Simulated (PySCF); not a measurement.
## Basis-set dependence of excited states

C₄H₅ClGe.
Geometry (PBE0-D3(BJ)/def2-SVP, Å), atoms numbered from 1 in this order:
```xyz
11
C4H5ClGe angstrom
Cl    -5.073   -3.768   -2.083
C     -3.566   -3.079   -1.632
C     -2.456   -3.792   -1.357
C     -1.255   -3.019   -0.989
C     -1.330   -1.672   -0.949
Ge    -3.143   -1.177   -1.429
H     -2.426   -4.885   -1.399
H     -0.333   -3.565   -0.756
H     -0.481   -1.040   -0.684
H     -3.957   -0.501   -0.316
H     -3.289   -0.392   -2.742
```

TDDFT with PBE0 (PySCF), vertical singlets, core orbitals frozen in the response, spherical d and f functions. Geometry: PBE0-D3(BJ)/def2-SVP; no solvent, vibrations or thermal averaging. The PBE0/6-31G* calculation is non-relativistic and has no spin–orbit coupling, an omission that weighs most on germanium.

**Question.** How do the low singlets change with the basis? Take 6-31G*, def2-SVP, def2-SVPD, aug-cc-pVDZ, def2-TZVP and def2-TZVPD.

**Answer.** 

| basis | functions | diffuse | S1 (eV) | S2 (eV) | S3 (eV) | S4 (eV) | S5 (eV) | LUMO (eV) | α (au) |
| --- | --- | --- | --- | --- | --- | --- | --- | --- | --- |
| 6-31G* | 116 | no | 4.29 | 5.17 | 5.96 | 6.22 | 6.30 | -1.38 | 73.1 |
| def2-SVP | 131 | no | 4.24 | 5.02 | 6.09 | 6.21 | 6.35 | -1.57 | 75.4 |
| def2-SVPD | 185 | yes | 4.18 | 5.03 | 5.91 | 6.01 | 6.07 | -1.74 | 89.2 |
| aug-cc-pVDZ | 200 | yes | 4.14 | 5.02 | 5.59 | 5.71 | 5.87 | -1.71 | 90.6 |
| def2-TZVP | 239 | no | 4.16 | 4.98 | 5.98 | 6.05 | 6.19 | -1.68 | 85.6 |
| def2-TZVPD | 293 | yes | 4.13 | 4.97 | 5.76 | 5.78 | 5.99 | -1.73 | 91.1 |

States are compared by their number. Against the largest diffuse basis here (def2-TZVPD, itself not a converged limit), sets without diffuse functions differ by up to 0.16 eV in S1 and 0.36 eV in S5; the smaller diffuse sets differ by up to 0.05 and 0.12 eV. State by state, the largest deviation of a set without diffuse functions is S1 0.16, S2 0.20, S3 0.33, S4 0.44, S5 0.36 eV. The same number needn't mean the same state in each row. Against def2-TZVPD the polarisability deviates by -20% in 6-31G*, -17% in def2-SVP, -2% in def2-SVPD, -1% in aug-cc-pVDZ, -6% in def2-TZVP.

Wall time of the runs with 11 atoms in the input: TDDFT PBE0/6-31G*, 16 s; TDDFT PBE0/def2-SVP, 19 s; TDDFT PBE0/aug-cc-pVDZ, 41 s; TDDFT PBE0/def2-TZVP, 49 s; TDDFT PBE0/def2-TZVPD, 76 s; TDDFT PBE0/def2-SVPD, 78 s. They ran on one thread of Arm Neoverse V1. Each time covers all that its run computed. The hosts were shared, so the times are rough.
